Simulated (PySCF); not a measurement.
Isomers of C5H10O4Si, one GFN2-xTB conformer each. Single-point energies are computed at PBE0/pcSseg-1 (PySCF, gas phase, no added dispersion term), electronic only.

Question: Rank them by PBE0/pcSseg-1 energy, lowest first (kcal/mol).
A. `[CH3:1][CH:2]([CH3:3])[O:4][C:5](=[O:6])[C:7](=[O:8])[O:9][SiH3:10]` with C1–C2–O4–C5 -83°, C2–O4–C5–O6 -1°, O4–C5–C7–O8 0°, C5–C7–O9–Si10 180°
B. `[CH3:1][O:2][C:3](=[O:4])[O:5][C@@H:6]([SiH3:7])[CH2:8][CH:9]=[O:10]` with C1–O2–C3–O4 -2°, O2–C3–O5–C6 -179°, C3–O5–C6–Si7 159°, O5–C6–C8–C9 -160°, C6–C8–C9–O10 17°
C. `[CH3:1][CH2:2][C@:3]1([O:4][CH:5]=[O:6])[CH2:7][O:8][SiH2:9][O:10]1` with C1–C2–C3–O4 -62°, C2–C3–O4–C5 175°, C3–O4–C5–O6 5°
D. `[CH3:1][CH2:2][CH2:3][O:4][C:5](=[O:6])[C:7](=[O:8])[O:9][SiH3:10]` with C1–C2–C3–O4 178°, C2–C3–O4–C5 87°, C3–O4–C5–O6 0°, O4–C5–C7–O8 -36°, C5–C7–O9–Si10 177°
E. `[CH3:1][C:2](=[O:3])[O:4][SiH:5]1[O:6][CH2:7][CH2:8][CH2:9][O:10]1` with C1–C2–O4–Si5 -179°, C2–O4–Si5–O6 -98°, O4–Si5–O6–C7 -143°, Si5–O6–C7–C8 47°, O6–C7–C8–C9 -60°, C7–C8–C9–O10 61°

Answer: E (0.0), C (37.7), A (52.0), D (55.6), B (89.1).

As drawn, the lowest has an Si–O bond, which the highest lacks; the highest has an Si–C bond, which the lowest lacks. GFN2-xTB itself gives, in the same order: 0.0, 31.2, 63.2, 66.0, 103.3. Both levels put the same isomer lowest; measured from each level's own lowest isomer, the values differ by up to 14.2 kcal/mol (COC(=O)O[C@@H]([SiH3])CC=O: 103.3 against 89.1).

Which frontier levels, dipoles and rotational constants go with these structures?

```json
{"SMILES": "CC(=O)O[SiH]1OCCCO1", "HOMO (eV, PBE0/pcSseg-1)": "-7.91", "LUMO (eV)": "0.18", "dipole (D)": "3.23", "A, B, C (MHz)": "2833, 655.5, 610.0"}
{"SMILES": "CC[C@]1(OC=O)CO[SiH2]O1", "HOMO (eV, PBE0/pcSseg-1)": "-8.10", "LUMO (eV)": "-0.06", "dipole (D)": "2.01", "A, B, C (MHz)": "1573, 1154, 883.9"}
{"SMILES": "CC(C)OC(=O)C(=O)O[SiH3]", "HOMO (eV, PBE0/pcSseg-1)": "-7.88", "LUMO (eV)": "-1.67", "dipole (D)": "0.53", "A, B, C (MHz)": "3203, 494.1, 458.0"}
{"SMILES": "CCCOC(=O)C(=O)O[SiH3]", "HOMO (eV, PBE0/pcSseg-1)": "-7.95", "LUMO (eV)": "-1.43", "dipole (D)": "1.45", "A, B, C (MHz)": "3344, 437.0, 419.2"}
{"SMILES": "COC(=O)O[C@@H]([SiH3])CC=O", "HOMO (eV, PBE0/pcSseg-1)": "-7.94", "LUMO (eV)": "-1.20", "dipole (D)": "2.84", "A, B, C (MHz)": "2559, 571.3, 494.2"}
```

Time and hardware: 5 timed runs behind this (PBE0/pcSseg-1 NMR shielding; inputs of 20 atoms) needed 38 s to 2.1 min of wall time each (median 70 s), on one thread of various Arm Neoverse and Intel Xeon processors (where recorded). Some hosts were shared with other jobs.
